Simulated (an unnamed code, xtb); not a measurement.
PBE-D3(BJ) against B3LYP (VWN5)-D3(BJ) for [CuH2]−, multiplicity 1. Each level is taken at its own relaxed geometries (xtb for GFN2-xTB; the unnamed code for the rest; where no basis is named, def2-TZVPD; DFT functionals carry a dispersion term only where D3 is named).

The structure compared is the lowest at B3LYP (VWN5)-D3(BJ) among those that both levels reach and that pass the checks made (modes over 15 cm⁻¹, clear bonding, no singlet with degenerate open orbitals and, where defined, T1 under 0.022 for singlets or 0.03 for open shells and <S²> within 0.1 of the pure value). Its geometry at B3LYP (VWN5)-D3(BJ):

```xyz
3

Cu     0.0000     0.0000     0.0000
H      0.0000     0.0000     1.5766
H      0.0000     0.0000    -1.5766
```
Charge -1, spin multiplicity 1.

```tsv
quantity	GFN2-xTB	PBE-D3(BJ)	B3LYP (VWN5)-D3(BJ)	PBE-D3(BJ) − B3LYP (VWN5)-D3(BJ)
mean Cu–H bond (Å)	1.553	1.571	1.577	-0.006
highest mode (cm⁻¹)	1450	1651	1619	+32
harmonic zero-point energy (kcal/mol)	6.06	6.24	6.19	+0.05
```

The ab initio and DFT runs are restricted. Only some starts were tried; other isomers or loose complexes may lie lower. Modes are matched by rank, not by symmetry. CCSD(T) was run as well, but none of its ends passes the checks.

B3LYP (VWN5)-D3(BJ) is itself an approximate functional, so these are differences between two approximations. Differences are taken before rounding.
Like structures have the same bonds, angles within 12° and torsions within 30°; open shells and d-metal species must also agree within 0.045 Å and 12 % in the top mode, and such a diatomic may not be both longer by over 0.015 Å and stiffer by over 3 % at one level, to screen out the grossest mismatches of electronic state.
Bonds are judged by distance (1.2 times the sum of covalent radii, 1.32 for bridging hydrogen, 1.5 where pieces are held stiffly; atoms across a flat four-ring of two O, N, S or halogen bridges, and doubly bridged s-block atoms, are not joined).
